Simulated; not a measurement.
A set of 12 reactions (ligand exchange), with CCSD(T)/CBS values in kJ/mol:

```csv
reaction,ΔE
`F[SiH](F)[SiH3]` + `O=CO` → `O=CO[SiH3]` + `F[SiH2]F`,-91.8
`CNB(C)[SiH3]` + `N[SiH2][SeH]` → `N[SiH2][Se][SiH3]` + `CBNC`,-87.0
`N[SiH2][SiH](O)F` + HBr → `O[SiH](F)[SiH2]Br` + NH₃,-58.9
`B[S][GaH][SiH3]` + `[SiH3]S` → `[SiH3][S][GaH][SiH3]` + `BS`,-21.9
`[O]=[V]([OH])([F])[F]` + HCl → `[O]=[V]([F])([F])[Cl]` + H₂O,-8.7
`C[Si](C)(Cl)C#N` + HCl → `C[Si](Cl)(Cl)C#N` + CH₄,-89.1
`CB([SiH3])BCl` + CH₃NH₂ → `CNBCl` + `CB[SiH3]`,-149.5
`[NH2][AlH][CH2][SiH2]Cl` + H₂Se → `[NH2][AlH][SeH]` + `C[SiH2]Cl`,-105.9
`C=C[SiH2][Si](O)(O)F` + NH₃ → `C=C[SiH2]N` + `O[SiH](O)F`,-59.7
`[OH][GeH2][NH][SiH](O)Cl` + `NCF` → `[OH][GeH2][NH]CF` + `N[SiH](O)Cl`,15.7
`N[SiH](O)Cl` + HCl → `N[SiH](Cl)Cl` + H₂O,8.0
`[SiH3]N[SiH2][SiH2]Cl` + `[OH][SnH3]` → `Cl[SiH2][O][SnH3]` + `[SiH3]N[SiH3]`,-137.2
```

Calculated with an electronic-structure code (gas phase, PBE0-D4/def2-TZVP geometries, no zero-point term in ΔE). CCSD(T)/CBS adds triple-zeta CCSD(T) − MP2 to the extrapolated MP2 energy (def2 sets, frozen cores). This one scheme is used for every species. Functionals use def2-TZVPP. B3LYP here is the variant with VWN-RPA as its local correlation; programs differ in this. def2 core potentials past Kr. For Br, Ga, Ge, Se, Sn, V outer-core shells are correlated without core-valence functions, which leaves a few kJ/mol of doubt a bond. Scalar relativity is left out up to krypton. One conformer a species, not always the lowest.

**Question.** Give the mean, mean absolute and largest difference (level minus CCSD(T)/CBS, kJ/mol) for: PBE-D4, r2SCAN-D4, PBE0-D4, B3LYP-D4, ωB97M-V, r2SCAN, PBE0, B3LYP, CCSD(T)/def2-TZVPP, HF/def2-QZVPP, MP2/def2-QZVPP, SCS-MP2/def2-QZVPP, HF/CBS(def2), CCSD/CBS(def2). (An estimate is asked.)

**Answer.** The calculation gave: 
```csv
level,mean,mean absolute,largest
PBE-D4,8.5,9.6,30.6
r2SCAN-D4,2.2,3.2,10.8
PBE0-D4,5.3,6.3,22.2
B3LYP-D4,2.7,3.3,6.6
ωB97M-V,0.6,2.2,4.4
r2SCAN,1.6,3.1,10.7
PBE0,4.0,5.3,21.9
B3LYP,0.7,3.8,6.4
CCSD(T)/def2-TZVPP,2.0,2.5,6.4
HF/def2-QZVPP,-8.4,11.6,-32.0
MP2/def2-QZVPP,-5.8,5.9,-19.7
SCS-MP2/def2-QZVPP,-5.3,6.0,-13.0
HF/CBS(def2),-8.4,11.6,-32.4
CCSD/CBS(def2),-0.8,1.6,-4.0
```

The largest T1 diagnostic in the set is 0.032, for `[O]=[V]([OH])([F])[F]` (customary mark 0.02).

CCSD(T)/CBS is a level of theory with its own doubt, and the functionals carry their triple-zeta basis error, so these figures describe this set and don't rank the functionals.

Wall times of runs on species here (2 to 15 atoms): PBE-D4/def2-TZVPP single point (43 runs), 0.25 to 11 s each on 2 to 4 threads, plus one NVIDIA H100 GPU for 2 of the runs; r2SCAN-D4/def2-TZVPP single point (43 runs), 0.45 to 13 s each on 2 to 4 threads, plus one NVIDIA H100 GPU for 2 of the runs; MP2/def2-QZVPP single point (31 runs), 2.9 to 62 s each on 2 to 4 threads, plus one NVIDIA H100 GPU for 4 of the runs; PBE0-D4/def2-TZVP vibrational analysis (36 runs), 0.8 s to 5.3 min each on 2 to 4 threads, plus one NVIDIA H100 GPU for 2 of the runs. They ran on various AMD EPYC, Arm Neoverse and Intel Xeon processors (where recorded). Some hosts and some GPUs were shared, and the program was a development build.
